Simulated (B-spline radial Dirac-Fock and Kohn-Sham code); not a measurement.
# Compton profile of Hs⁶⁵⁺

System: hassium as Hs⁶⁵⁺, 1s2 2s2 2p6 3s2 3p6 3d10 4s2 4p6 4d7 (predicted ground configuration).

The computed values come from an atomic code on a B-spline grid: the impulse approximation on Dirac-Fock densities. pz is in atomic units of momentum; subshell profiles are per electron, for a selection of subshells; open shells are spread over both j values by their weights.

| pz | J total | J 3s1/2 | J 3p1/2 | J 4d5/2 |
| --- | --- | --- | --- | --- |
| 0 | 1.342 | 0.0447 | 0.0258 | 0.0409 |
| 0.66 | 1.339 | 0.0445 | 0.0258 | 0.0409 |
| 0.96 | 1.336 | 0.0443 | 0.0258 | 0.0409 |
| 1.4 | 1.329 | 0.0439 | 0.0258 | 0.0409 |
| 2 | 1.315 | 0.0430 | 0.0258 | 0.0409 |
| 3 | 1.280 | 0.0409 | 0.0258 | 0.0408 |
| 4.3 | 1.212 | 0.0373 | 0.0256 | 0.0404 |
| 6.3 | 1.064 | 0.0304 | 0.0251 | 0.0376 |
| 9.2 | 0.8121 | 0.0199 | 0.0232 | 0.0271 |
| 13 | 0.5552 | 0.00965 | 0.0185 | 0.0110 |
| 19 | 0.3438 | 0.00384 | 0.00971 | 0.00279 |
| 28 | 0.1794 | 0.00334 | 0.00236 | 0.00226 |
| 41 | 0.07690 | 0.00149 | 0.000905 | 0.000693 |
| 60 | 0.02854 | 0.000204 | 0.000738 | 8.36e-05 |
| 88 | 0.01032 | 0.000102 | 0.000292 | 5.56e-06 |
| 130 | 0.003718 | 6.95e-05 | 7.17e-05 | < 1e-6 |

J(0) = 1.342. The 4p3/2 subshell gives the largest part, 16 %.

Mean momentum ⟨p⟩ by subshell (a.u.): 1s1/2 159, 2s1/2 56.2, 2p1/2 71.7, 2p3/2 50.1, 3s1/2 27.0, 3p1/2 31.9, 3p3/2 25.7, 3d3/2 30.6, 3d5/2 29.0, 4s1/2 15.9, 4p1/2 17.8, 4p3/2 15.5, 4d3/2 17.6, 4d5/2 17.0.
